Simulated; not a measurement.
All-electron atom: Md in [Rn] 5f13 7s1 7d1 (not the ground configuration).

Method: scalar-relativistic Kohn-Sham, PBE, spin-polarised, spherical densities, point nucleus; open shells are filled with parallel spins first (spin-orbit coupling, left out, can overturn this in heavy ions); computed with a radial shooting solver on a logarithmic mesh with Libxc functionals.

Energy parts (eV):
part                       energy
total                  -970189.96
kinetic                1199849.48
electron-nucleus      -2510460.96
Hartree                 355698.51
exchange-correlation    -15277.00

Orbitals (lengths in bohr, moments of r in powers of bohr):
orbital  occ.  eigenvalue (eV)      <r>       <r^4>      <r^2>
1s up       1        -146697.0  0.01176   1.158e-07  0.0001975
1s down     1        -146697.0  0.01176   1.158e-07  0.0001975
2s up       1        -28464.54  0.04938  0.00001511   0.002916
2s down     1        -28464.53  0.04938  0.00001511   0.002916
2p up       3        -22698.64  0.04751  0.00001547   0.002774
2p down     3        -22698.63  0.04751  0.00001547   0.002774
3s up       1        -7394.265   0.1278   0.0005323    0.01875
3s down     1        -7394.119   0.1278   0.0005323    0.01875
3p up       3        -5829.548   0.1346   0.0006938    0.02106
3p down     3        -5829.391   0.1346   0.0006938    0.02106
3d up       5        -4679.773   0.1231   0.0005441    0.01770
3d down     5        -4679.648   0.1231   0.0005441    0.01770
4s up       1        -1983.316   0.2743     0.01028    0.08491
4s down     1        -1983.219   0.2743     0.01028    0.08491
4p up       3        -1475.192   0.3003     0.01517     0.1023
4p down     3        -1475.111   0.3003     0.01517     0.1023
4d up       5        -1037.016   0.3102     0.01860     0.1106
4d down     5        -1036.925   0.3102     0.01859     0.1105
4f up       7        -596.7483   0.2995     0.01867     0.1041
4f down     7        -596.6057   0.2995     0.01866     0.1041
5s up       1        -459.7342   0.5553      0.1656     0.3446
5s down     1        -459.3099   0.5551      0.1654     0.3444
5p up       3        -296.6686   0.6322      0.2858     0.4486
5p down     3        -296.1303   0.6320      0.2855     0.4483
5d up       5        -146.0460   0.7295      0.5492     0.6044
5d down     5        -145.4269   0.7293      0.5489     0.6041
6s up       1         -66.5861    1.226       4.113      1.683
6s down     1         -66.0184    1.227       4.116      1.685
6p up       3         -29.7948    1.584       12.48      2.841
6p down     3         -29.2691    1.581       12.33      2.828
5f up       7          -9.9544    1.085       5.244      1.470
5f down     6          -9.3197    1.084       5.164      1.467
7s up       1          -7.4957    3.454       277.8      13.45
7s down     0          -6.5996    3.435       275.6      13.32
7d up       1          -0.7847    11.88       34710      156.3

The highest occupied level is 7d up at -0.785 eV. The configuration is held as typed, so some empty levels lie below it. The density falls to 0.001 e/bohr^3 at r = 4.31 bohr. Spin moment in Bohr magnetons: 3. Summed over all electrons, <r^2> = 222.4 bohr^2, which gives a Langevin (diamagnetic) susceptibility term of -176 x 10^-6 cm^3/mol.

Cost: the run behind this took 0.45 s on one thread (processor not recorded).
